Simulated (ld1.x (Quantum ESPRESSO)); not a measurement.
## Logarithmic derivatives: Gd (Z = 64), TM semilocal

gadolinium (Gd), norm-conserving Troullier–Martins (semilocal form), made with ld1.x (Quantum ESPRESSO) 7.5 (PW91, scalar-relativistic). Core [Kr] 4d10, reference 4f7 5s2 5p6 5d1 6s2 6p0. Waves: 5s (bound): rc 1.40 bohr; 5p (bound): rc 2.20 bohr; 4f (bound): rc 1.30 bohr; 5d (bound): rc 3.25 bohr. Local part: the d channel. Core correction: a·sin(br)/r model core inside 1.10 bohr.

Occupied shells without a wave of their own: 6s. They enter only through the test configuration that unscreens the potential, and ld1.x also counts them in the model core charge.

The phase is arctan(r·u′/u) with u = r·R(r), unwrapped; energies in Ry, scanned from -6 to 5 Ry. A pole is an energy at which the radial function vanishes at the test radius. The pseudo phase is shifted by a multiple of π to meet the all-electron one at the reference energy, and phase errors are pseudo minus all-electron; the curves can meet again beyond the range given. Levels narrower than the energy grid can be missing from the lists of poles.

```json
{"channel": "s", "radius (bohr)": "3.57", "reference energy (Ry)": "-3.66", "poles, all-electron": "-3.65, 0.92", "poles, pseudo": "-3.65, 0.88", "unbroken range about the reference energy with phases within 0.05 rad": "below 2.4", "phase error 1 Ry above the reference energy (rad)": "-0.000"}
{"channel": "p", "radius (bohr)": "3.57", "reference energy (Ry)": "-2.01", "poles, all-electron": "-1.98, 1.83", "poles, pseudo": "-1.98, 1.64", "unbroken range about the reference energy with phases within 0.05 rad": "below -0.1", "phase error 1 Ry above the reference energy (rad)": "-0.002"}
{"channel": "d", "radius (bohr)": "3.57", "reference energy (Ry)": "-0.19", "poles, all-electron": "0.14, 3.53", "poles, pseudo": "0.14, 3.61", "unbroken range about the reference energy with phases within 0.05 rad": "below 1.2", "phase error 1 Ry above the reference energy (rad)": "+0.013"}
{"channel": "f", "radius (bohr)": "3.57", "reference energy (Ry)": "-0.64", "poles, all-electron": "-0.63, 2.24", "poles, pseudo": "-0.63, 2.30", "unbroken range about the reference energy with phases within 0.05 rad": "below 3.2", "phase error 1 Ry above the reference energy (rad)": "+0.002"}
```

ld1.x takes every shell without a wave as core, so the model core holds the 6s electrons as well and exchange and correlation see them twice. This cancels in the reference configuration, but the file is broken for other ones, and its errors say nothing about a proper core correction.

Phases in the f channel:

| E (Ry) | all-electron | pseudo |
| --- | --- | --- |
| -6.00 | 1.460 | 1.460 |
| -5.48 | 1.456 | 1.456 |
| -4.96 | 1.450 | 1.450 |
| -4.44 | 1.444 | 1.444 |
| -3.92 | 1.437 | 1.437 |
| -3.40 | 1.428 | 1.428 |
| -2.88 | 1.417 | 1.417 |
| -2.36 | 1.404 | 1.404 |
| -1.84 | 1.386 | 1.386 |
| -1.32 | 1.361 | 1.361 |
| -0.80 | 1.312 | 1.312 |
| -0.28 | -1.864 | -1.864 |
| 0.24 | -1.998 | -1.997 |
| 0.76 | -2.494 | -2.479 |
| 1.28 | -4.152 | -4.124 |
| 1.80 | -4.586 | -4.574 |
| 2.32 | -4.729 | -4.716 |
| 2.84 | -4.837 | -4.815 |
| 3.36 | -5.019 | -4.953 |
| 3.88 | -6.113 | -5.462 |
| 4.40 | -7.525 | -7.322 |
| 4.92 | -7.721 | -7.664 |

The calculation behind this needed 2 s of wall time on one thread (processor not recorded).
